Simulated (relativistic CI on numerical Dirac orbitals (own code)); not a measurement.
## Energy levels of Ts⁷⁹⁺

These numbers are calculated, not measured: Dirac-Coulomb-Breit CI, KLI orbitals optimised for each configuration, model QED, unscaled Slater integrals (own radial code, finite nucleus).

Configuration list (outside the closed core [Ar] 3d10): 4s2.4p6.4d2, 4s2.4p6.4d.4f, 4s2.4p5.4d3, 4s2.4p5.4d2.4f, 4s.4p6.4d3, 4s.4p6.4d2.4f, 4s2.4p6.4f.5s, 4s2.4p6.4d.5s, 4s2.4p6.4d.5p, 4s2.4p5.4d2.5s, 4s2.4p6.4d.5d, 4s2.4p6.4d.5f, 4s2.4p6.5s.5p, 4s2.4p6.4d.5g, 4s2.4p6.4d.6s, 4s2.4p6.4d.7s, 4s2.4p6.4f2, 4s2.4p5.4f3, 4s.4p6.4f3, 4p6.4d4, 4p5.4d5, 4p5.4d4.4f, 4s2.4p6.4f.5p, 4s2.4p5.4f2.5p, 4s.4p6.4f2.5p, 4s2.4p6.5s2, 4s2.4p5.4f.5s2, 4s.4p6.4f.5s2, 4s2.4p6.5p2, 4s2.4p5.4f.5p2, 4s.4p6.4f.5p2, 4s.4p6.4d.5s2, 4s.4p5.4d.4f.5s2, 4p6.4d.4f.5s2, 4p6.4d2.5s2, 4p5.4d3.5s2, 4p5.4d2.4f.5s2. Double excitations out of closed p, d and f shells are left out; levels of such configurations are missing from the list, as are those of other unlisted configurations, and high levels can miss mixing partners. These lack a partner that the ground configuration has and come out too high: 4s2.4p5.4d2.5s.

The lowest level is 4s2.4p6.4d2 3F_2, with 69 % of that term; Hund's rules for 4s2.4p6.4d2 give 3F with J = 2, in agreement.

```tsv
No.	Configuration	Term	J	E (eV)	%	Next component (%)	jj configuration (%)
1	4s2.4p6.4d2	3F	2	0.000	69	27 1D	4d3/2^2 (100)
2	4s2.4p6.4d2	3P	0	18.125	63	37 1S	4d3/2^2 (100)
3	4s2.4p6.4d2	3F	3	198.243	100		4d3/2 4d5/2 (100)
4	4s2.4p6.4d2	3P	2	205.820	50	25 1D	4d3/2 4d5/2 (100)
5	4s2.4p6.4d2	1G	4	208.997	77	22 3F	4d3/2 4d5/2 (100)
6	4s2.4p6.4d2	3P	1	209.165	100		4d3/2 4d5/2 (100)
7	4p5.4d3(2D)	3D°	2	333.532	29	15 3F°	4p3/2^3 4d3/2^3 (99)
8	4p5.4d3(2D)	3P°	1	340.146	25	23 3D°	4p3/2^3 4d3/2^3 (99)
9	4p5.4d3(2D)	3P°	0	340.374	53	39 5D°	4p3/2^3 4d3/2^3 (100)
10	4p5.4d3(2D)	3F°	3	342.498	26	18 3G°	4p3/2^3 4d3/2^3 (100)
11	4s2.4p6.4d2	3F	4	402.527	77	22 1G	4d5/2^2 (100)
12	4s2.4p6.4d2	1D	2	409.175	48	45 3P	4d5/2^2 (100)
13	4s2.4p6.4d2	1S	0	427.080	63	37 3P	4d5/2^2 (100)
14	4p5.4d3(4F)	5F°	3	522.693	36	23 3D°	4p3/2^3 4d3/2^2 4d5/2 (99)
15	4p5.4d3(2P)	3P°	2	527.923	22	22 5S°	4p3/2^3 4d3/2^2 4d5/2 (99)
16	4p5.4d3(4F)	5G°	4	528.138	30	24 3F°	4p3/2^3 4d3/2^2 4d5/2 (100)
17	4p5.4d3(4F)	5D°	1	533.321	40	33 3D°	4p3/2^3 4d3/2^2 4d5/2 (100)
18	4p5.4d3(4F)	5D°	2	533.456	37	28 3F°	4p3/2^3 4d3/2^2 4d5/2 (99)
19	4p5.4d3(2F)	3G°	5	535.143	34	33 3H°	4p3/2^3 4d3/2^2 4d5/2 (99)
20	4p5.4d3(2G)	3H°	6	535.349	41	27 3I°	4p3/2^3 4d3/2^2 4d5/2 (100)
21	4p5.4d3(4F)	5D°	0	535.592	42	38 3P°	4p3/2^3 4d3/2^2 4d5/2 (99)
22	4p5.4d3(2G)	3F°	4	535.838	27	23 3H°	4p3/2^3 4d3/2^2 4d5/2 (99)
23	4p5.4d3(4F)	3G°	3	536.115	43	18 3F°	4p3/2^3 4d3/2^2 4d5/2 (99)
24	4p5.4d3(4F)	3G°	4	542.149	34	25 3F°	4p3/2^3 4d3/2^2 4d5/2 (100)
25	4p5.4d3(4P)	3D°	2	543.559	33	25 5D°	4p3/2^3 4d3/2^2 4d5/2 (99)
26	4p5.4d3(2P)	3S°	1	543.762	31	26 3P°	4p3/2^3 4d3/2^2 4d5/2 (99)
27	4p5.4d3(2G)	3G°	3	545.911	28	24 3F°	4p3/2^3 4d3/2^2 4d5/2 (99)
28	4p5.4d3(2G)	1H°	5	549.827	33	30 3G°	4p3/2^3 4d3/2^2 4d5/2 (100)
29	4p5.4d3(2H)	3G°	3	552.016	36	25 4s2.4p6.4d.4f 3G°	4p3/2^3 4d3/2^2 4d5/2 (63)
30	4p5.4d3(2D)	3F°	4	557.813	46	18 3G°	4p3/2^3 4d3/2^2 4d5/2 (99)
31	4p5.4d3(2G)	3F°	2	558.159	29	20 4s2.4p6.4d.4f 3F°	4p3/2^3 4d3/2^2 4d5/2 (65)
32	4p5.4d3(2D)	3P°	2	562.058	30	23 1D°	4p3/2^3 4d3/2^2 4d5/2 (89)
33	4p5.4d3(2D)	3D°	3	570.327	47	18 1F°	4p3/2^3 4d3/2^2 4d5/2 (99)
34	4s2.4p5.4d3	3D°	1	574.700	24	19 1P°	4p3/2^3 4d3/2^2 4d5/2 (59)
35	4s2.4p6.4d.4f	3H°	4	577.890	82	15 1G°	4d3/2 4f5/2 (99)
36	4p5.4d3(4P)	3D°	1	579.593	43	17 5F°	4p3/2^3 4d3/2^2 4d5/2 (98)
37	4s2.4p6.4d.4f	3F°	2	608.038	32	24 4s2.4p5.4d3 3F°	4d3/2 4f5/2 (55)
38	4s2.4p6.4d.4f	3G°	3	629.959	46	20 4s2.4p5.4d3 3G°	4d3/2 4f5/2 (62)
39	4s2.4p6.4d.4f	3D°	1	638.314	25	21 1P°	4d3/2 4f5/2 (58)
40	4s2.4p6.4d.4f	3G°	4	649.864	40	27 1G°	4d3/2 4f7/2 (95)
41	4s2.4p6.4d.4f	3F°	3	655.373	45	34 3D°	4d3/2 4f7/2 (94)
42	4s2.4p6.4d.4f	3H°	5	659.163	58	27 1H°	4d3/2 4f7/2 (95)
43	4s2.4p6.4d.4f	3P°	2	662.727	51	31 3D°	4d3/2 4f7/2 (94)
44	4p5.4d3(4F)	5F°	4	721.633	31	26 5D°	4p3/2^3 4d3/2 4d5/2^2 (99)
45	4p5.4d3(4F)	5G°	5	726.867	50	19 5F°	4p3/2^3 4d3/2 4d5/2^2 (99)
```

Energies count from the lowest computed level; ° marks odd parity. Percentages are summed over parent terms; the parents shown are those of the largest component, closed shells are left out there. Filled j subshells are mostly left out of the jj labels.

The mean weight of the leading LS term, summed over parents, in these 45 levels is 45 %, and that of the leading jj configuration (from the same eigenvectors) 93 %, so jj coupling describes them better and the LS labels are nominal.

At this charge energies of transitions that change n are usually good to better than 1 %, and those within a shell (Δn = 0) to a few per cent.

LS names give the leading component of a level, which can be under half, so a name can repeat, a term be missing and a line seem to break the LS rules.

Cost: the calculation behind this took 8.3 s of wall time on one thread of Intel Xeon Platinum 8488C (Sapphire Rapids). The host was shared with other jobs.
